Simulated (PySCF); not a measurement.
Isomers of C3H9FO3Si2.

All values: PBE0/pcSseg-1 (PySCF) at GFN2-xTB geometries, gas phase, one conformer each.

Question: Rank by the lowest Hirshfeld charge on any atom, highest value first.
A. `[F:1][Si:2]1([O:3][SiH3:4])[O:5][CH2:6][CH2:7][CH2:8][O:9]1` with F1–Si2–O3–Si4 -36°, F1–Si2–O5–C6 101°, Si2–O5–C6–C7 40°, O5–C6–C7–C8 -61°, C6–C7–C8–O9 60°
B. `[CH3:1][O:2][C@H:3]([F:4])[SiH2:5][SiH2:6][C:7](=[O:8])[OH:9]` with C1–O2–C3–F4 -67°, O2–C3–Si5–Si6 43°, C3–Si5–Si6–C7 176°, Si5–Si6–C7–O8 -159°, Si6–C7–O9–H 178°
C. `[CH3:1][CH2:2][O:3][C@@H:4]1[O:5][Si@@H:6]([F:7])[O:8][SiH2:9]1` with C1–C2–O3–C4 178°, C2–O3–C4–O5 -64°, O3–C4–O5–Si6 -95°, C4–O5–Si6–F7 -131°, O5–Si6–O8–Si9 6°, Si6–O8–Si9–C4 3°

Answer: B (-0.266 e), A (-0.300 e), C (-0.319 e).

Question: Rank by LUMO energy, highest first.
A. `[F:1][Si:2]1([O:3][SiH3:4])[O:5][CH2:6][CH2:7][CH2:8][O:9]1` with F1–Si2–O3–Si4 -36°, F1–Si2–O5–C6 101°, Si2–O5–C6–C7 40°, O5–C6–C7–C8 -61°, C6–C7–C8–O9 60°
B. `[CH3:1][CH2:2][O:3][C@@H:4]1[O:5][Si@@H:6]([F:7])[O:8][SiH2:9]1` with C1–C2–O3–C4 178°, C2–O3–C4–O5 -64°, O3–C4–O5–Si6 -95°, C4–O5–Si6–F7 -131°, O5–Si6–O8–Si9 6°, Si6–O8–Si9–C4 3°
C. `[CH3:1][O:2][C@H:3]([F:4])[SiH2:5][SiH2:6][C:7](=[O:8])[OH:9]` with C1–O2–C3–F4 -67°, O2–C3–Si5–Si6 43°, C3–Si5–Si6–C7 176°, Si5–Si6–C7–O8 -159°, Si6–C7–O9–H 178°

Answer: A (0.29 eV), B (0.13 eV), C (-0.68 eV).

All values together:

```
                       SMILES  μ (D)  HOMO (eV)  LUMO (eV)  lowest IAO charge (e)  highest IAO charge (e)  lowest Hirshfeld charge (e)  highest Hirshfeld charge (e)
        F[Si]1(O[SiH3])OCCCO1   2.60      -8.53       0.29             -0.877 (O)             +1.770 (Si)                   -0.300 (O)                   +0.572 (Si)
 COC[C@@H]1O[Si@H](F)O[SiH2]1   2.72      -7.85       0.33             -0.893 (O)             +1.551 (Si)                   -0.321 (O)                   +0.530 (Si)
CCO[C@@H]1O[Si@@H](F)O[SiH2]1   2.58      -8.16       0.13             -0.893 (O)             +1.553 (Si)                   -0.319 (O)                   +0.532 (Si)
 CO[C@H](F)[SiH2][SiH2]C(=O)O   3.15      -7.60      -0.68             -0.488 (O)             +0.461 (Si)                   -0.266 (O)                   +0.250 (Si)
```

Conformers: `[F:1][Si:2]1([O:3][SiH3:4])[O:5][CH2:6][CH2:7][CH2:8][O:9]1` with F1–Si2–O3–Si4 -36°, F1–Si2–O5–C6 101°, Si2–O5–C6–C7 40°, O5–C6–C7–C8 -61°, C6–C7–C8–O9 60°; `[CH3:1][O:2][CH2:3][C@@H:4]1[O:5][Si@H:6]([F:7])[O:8][SiH2:9]1` with C1–O2–C3–C4 -172°, O2–C3–C4–O5 168°; `[CH3:1][CH2:2][O:3][C@@H:4]1[O:5][Si@@H:6]([F:7])[O:8][SiH2:9]1` with C1–C2–O3–C4 178°, C2–O3–C4–O5 -64°, O3–C4–O5–Si6 -95°, C4–O5–Si6–F7 -131°, O5–Si6–O8–Si9 6°, Si6–O8–Si9–C4 3°; `[CH3:1][O:2][C@H:3]([F:4])[SiH2:5][SiH2:6][C:7](=[O:8])[OH:9]` with C1–O2–C3–F4 -67°, O2–C3–Si5–Si6 43°, C3–Si5–Si6–C7 176°, Si5–Si6–C7–O8 -159°, Si6–C7–O9–H 178°.

Timing: 4 timed runs behind this (PBE0/pcSseg-1 NMR shielding; inputs of 18 atoms) took 63 s to 1.9 min of wall time each, on one thread of Arm Neoverse N1 or Intel Xeon at 2.5 GHz. The hosts were shared, so the times are rough.
